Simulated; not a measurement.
Input:

```yaml
crystal:
  periodic: [false, false, false]
  atoms:
    - { symbol: "N", position_ang: [0.8517, -2.484, 1.0304] }
    - { symbol: Si, position_ang: [1.4581, -0.7976, 1.2723] }
    - { symbol: B, position_ang: [0.7636, 0.4017, -0.119] }
    - { symbol: C, position_ang: [-0.6686, 0.6437, -0.2698] }
    - { symbol: C, position_ang: [-1.2253, 1.4345, -1.2222] }
    - { symbol: O, position_ang: [-2.6007, 1.6409, -1.3207] }
    - { symbol: H, position_ang: [1.70022, -3.06399, 0.91109] }
    - { symbol: H, position_ang: [0.48362, -2.72275, 1.99635] }
    - { symbol: H, position_ang: [1.0452, -0.2811, 2.6337] }
    - { symbol: H, position_ang: [2.9323, -0.839, 1.2349] }
    - { symbol: H, position_ang: [1.5543, 0.9434, -0.7998] }
    - { symbol: H, position_ang: [-1.4019, 0.1286, 0.4213] }
    - { symbol: H, position_ang: [-0.6137, 1.9905, -1.9018] }
    - { symbol: H, position_ang: [-3.0028, 2.2507, -2.0136] }
basis:
  gaussian: { orbitals: def2-SVP }
hamiltonian:
  xc: r2scan
  dispersion: d4
relax:
  f_tol: 0.015
  max_steps: 40
```

Command:

```bash
$ dft run input.yaml --threads 2 --pin off --max-ram 3072MiB --backend cpu --events-out ev --progress --plain --runs-dir out
```

Hardware: 2 threads of Arm Neoverse V1, with other jobs on the host.

Problem. Roughly how long does this run take, and how much memory?

Solution. 100 s, with a peak of 0.21 GiB, for 19 ionic steps.
